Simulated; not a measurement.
Polarisabilities and homonuclear dispersion coefficients (atomic units). Method: scalar-relativistic Kohn-Sham, LDA (Slater exchange, Perdew-Wang correlation), spin-polarised, spherical densities, finite nucleus; open shells are filled with parallel spins first (spin-orbit coupling, left out, can overturn this in heavy ions); Fermi nuclear charge, rms radius of each element as measured or else 0.836 A^(1/3) + 0.57 fm; computed with a radial shooting solver on a logarithmic mesh with Libxc functionals. Response by self-consistent Sternheimer equations with the Hartree and adiabatic LDA kernel, the relativistic mass of each level held fixed and spin-orbit coupling left out. For heavy and open-shell atoms this level of theory can miss by tens of per cent. "Uncoupled" leaves out the induced potential. Quadrupole and octupole values are given only where no p, d or f shell is open.

species      configuration  alpha1 (bohr^3)  alpha1, uncoupled     C6  recommended alpha1
Hf       [Xe] 4f14 5d2 6s2            94.82              197.8   1203           103 +/- 6
Bh3+         [Rn] 5f14 6d4            10.63              16.67  75.20                   -
Pt3+         [Xe] 4f14 5d7            6.496              10.07  37.70                   -

Recommended values: Schwerdtfeger and Nagle, table of static dipole polarisabilities (2023 update), measured or computed.

Timing: 3 timed runs behind this needed 3 to 4.1 s of wall time each, on one thread (processor not recorded).
